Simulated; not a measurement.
Trial structure: [neopentasilane]+ (intended: bonds 12 H–Si, 4 Si–Si), bond Si2-Si4 stretched by 0.5 A.

```xyz
17

Si    -0.3250    -0.8377    -2.2115
Si     0.0838     0.0366    -0.0740
Si     0.0721     2.3798    -0.1724
Si    -1.9434    -0.8477     1.7160
Si     2.1753    -0.7034     0.6864
H     -1.6198    -0.4150    -2.7511
H     -0.3319    -2.3027    -2.2253
H      0.6838    -0.4217    -3.1890
H      0.3220     2.9963     1.1329
H     -1.2089     2.9141    -0.6415
H      1.0947     2.9072    -1.0792
H     -3.2818    -0.4194     1.3018
H     -1.9944    -2.3076     1.8270
H     -1.7507    -0.3381     3.0760
H      2.2551    -2.1637     0.7728
H      3.2709    -0.2826    -0.1904
H      2.4980    -0.1940     2.0216
```
Charge +1, spin multiplicity 2.

Level of theory: PBE0/def2-TZVP, unrestricted.

After 12 energy evaluations the energy has fallen by 25.0 kcal/mol and the intended bonds are there. Against the start: Newly counted as bonds: Si2–Si4 (2.85 → 2.58 Å). The end point (C3v): saddle of order 2 or more (101i, 99i, 29i cm⁻¹; values under 40i may be noise). The lowest imaginary mode moves mainly Si4, H14, H13, H8, H12. The symmetry of the start probably held the run here.
Followed downhill from there, the structure relaxes by a further 3.38 kcal/mol and now the bonds are those of the previous point (now against before: Si–Si 2.36/2.45 against 2.36/2.58 Å; sorted bond angles differing by up to 20°, perhaps another electronic state). The end point (C2): minimum.

Final geometry:
Bonds (Å): Si1–Si2 2.357, Si1–H6 1.481, Si1–H7 1.482, Si1–H8 1.482, Si2–Si3 2.447, Si2–Si4 2.446, Si2–Si5 2.357, Si3–H9 1.479, Si3–H10 1.477, Si3–H11 1.490, Si4–H12 1.479, Si4–H13 1.490, Si4–H14 1.477, Si5–H15 1.482, Si5–H16 1.482, Si5–H17 1.481; angles (°): Si2–Si1–H6 107.5, Si2–Si1–H7 106.2, Si2–Si1–H8 105.9, H6–Si1–H7 112.6, H6–Si1–H8 112.2, H7–Si1–H8 112.0, Si1–Si2–Si3 108.1, Si1–Si2–Si4 116.4, Si1–Si2–Si5 122.0, Si3–Si2–Si4 77.7, Si3–Si2–Si5 116.3, Si4–Si2–Si5 108.1, Si2–Si3–H9 111.9, Si2–Si3–H10 106.7, Si2–Si3–H11 95.5, H9–Si3–H10 114.2, H9–Si3–H11 112.7, H10–Si3–H11 114.2, Si2–Si4–H12 111.9, Si2–Si4–H13 95.5, Si2–Si4–H14 106.7, H12–Si4–H13 112.7, H12–Si4–H14 114.2, H13–Si4–H14 114.2, Si2–Si5–H15 105.9, Si2–Si5–H16 106.2, Si2–Si5–H17 107.5, H15–Si5–H16 112.0, H15–Si5–H17 112.2, H16–Si5–H17 112.6.

At the end point <S²> = 0.76. Bonds are judged by distance (1.2 times the sum of covalent radii, 1.32 for bridging hydrogen, 1.5 where pieces are held stiffly; atoms across a flat four-ring of two O, N, S or halogen bridges, and doubly bridged s-block atoms, are not joined).
